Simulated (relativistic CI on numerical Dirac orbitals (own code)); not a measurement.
# Es64+: sensitivity of the levels to the model

Base calculation: Dirac-Coulomb-Breit CI, separate exchange-only KLI orbitals for each configuration, QED by a radiative potential, unscaled Slater integrals.

Configurations in the expansion (outside the closed core [Ar] 3d10): 4s2 4p5, 4s2 4p4 4d, 4s 4p6, 4s2 4p4 4f, 4s 4p5 4d, 4s 4p5 4f, 4s2 4p3 4d 4f, 4s 4p4 4d2, 4p6 4d, 4p6 4f, 4s 4p4 4f2, 4p5 4d2, 4p4 4d3, 4p4 4d2 4f. Double excitations out of closed p, d and f shells are left out; levels of such configurations are missing from the list, as are those of other unlisted configurations, and high levels can miss mixing partners.

Variants: (1) one mean potential for all configurations; (2) only the first 3 configurations. Shifts of the energy above 4s2 4p5 2P°_3/2, in eV, for the lowest level and the first level of each name with at least 55 % of one term (blank where a level changes its place among those of its configuration and J or its character, or is not in the variant):

```csv
Level,Base,Δ(1),Δ(2)
4s2 4p5 2P°_3/2,0.000,0.000,0.000
4s2 4p4 4d 2D_3/2,261.062,-0.097,+1.585
4s2 4p4 4d 4F_9/2,332.271,-0.099,+1.573
4s2 4p4 4d 2P_1/2,338.794,-0.098,+2.653
4s2 4p5 2P°_1/2,456.486,+0.001,+1.244
4s2 4p4 4f 4D°_1/2,630.461,-0.361,
4s 4p6 2S_1/2,636.306,+0.010,+4.772
4s2 4p4 4f 4G°_11/2,656.155,-0.370,
4s2 4p4 4f 2F°_7/2,664.905,-0.382,
4s2 4p4 4d 4D_1/2,688.125,-0.105,+2.941
4s2 4p4 4d 2G_7/2,702.393,-0.105,+2.957
4s2 4p4 4d 2G_9/2,791.858,-0.108,+2.814
4s 4p5 4d 4P°_1/2,875.680,-0.088,
```

At this charge energies of transitions that change n are usually good to better than 1 %, and those within a shell (Δn = 0) to a few per cent.

Ionisation energy from the two ground configurations alone: base 4535.73 eV. The NIST ASD value (theoretical) is 4537 eV.

LS names give the leading component of a level, which can be under half, so a name can repeat, a term be missing and a line seem to break the LS rules.

Timing: 3 timed runs behind this took 0.11 to 1.8 s of wall time each, on one thread of Arm Neoverse V2. The hosts were shared with other jobs.
